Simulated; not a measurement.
```yaml
crystal:
  periodic: [false, false, false]
  atoms:
    - {symbol: Al, position_ang: [0.700062, -1.424269, 1.147667]}
    - {symbol: Br, position_ang: [1.429364, -1.268270, 3.288721]}
    - {symbol: Br, position_ang: [0.701909, -3.366363, 0.026783]}
    - {symbol: O, position_ang: [-0.979781, -0.656584, 1.124063]}
    - {symbol: Al, position_ang: [-1.937768, 0.194378, -0.206520]}
    - {symbol: Br, position_ang: [-2.683971, -1.286813, -1.715740]}
    - {symbol: Br, position_ang: [-3.327412, 1.640959, 0.849626]}
    - {symbol: O, position_ang: [-0.575546, 1.218920, -0.917626]}
    - {symbol: Al, position_ang: [1.185573, 0.832099, -1.318351]}
    - {symbol: Br, position_ang: [1.312922, -0.473667, -3.136821]}
    - {symbol: Br, position_ang: [2.310302, 2.793988, -1.160640]}
    - {symbol: O, position_ang: [1.611711, -0.124812, 0.203188]}
    - {symbol: H, position_ang: [-1.344703, -0.507293, 2.013337]}
    - {symbol: H, position_ang: [-0.761627, 2.173318, -0.894668]}
    - {symbol: H, position_ang: [2.358975, 0.254411, 0.696971]}
basis:
  gaussian: {orbitals: def2-TZVP, initial_orbitals: start.molden}
hamiltonian: {xc: pbe0, dispersion: d4}
scf: {omitted_lower_state_checks: [starts]}
output: {orbitals: {seedname: orbitals}}
```

The file start.molden holds the orbitals of an earlier run on this structure, at another level or in another basis.

```sh
$ dft run in.yaml --threads 4 --pin off --events-out ev --progress --plain --max-ram 6963MiB
```

**Question.** Does this run fit into the memory that it is given?

**Answer.** No. It has 510 basis functions, and the program plans for 9 GiB where 7 GiB are given.

The PBE0-D4/def2-TZVP single point behind this (15 atoms in its input) lasted 13 s of wall time on 4 threads of Arm Neoverse V2. The host was shared, so the time is rough. The program was a development build.
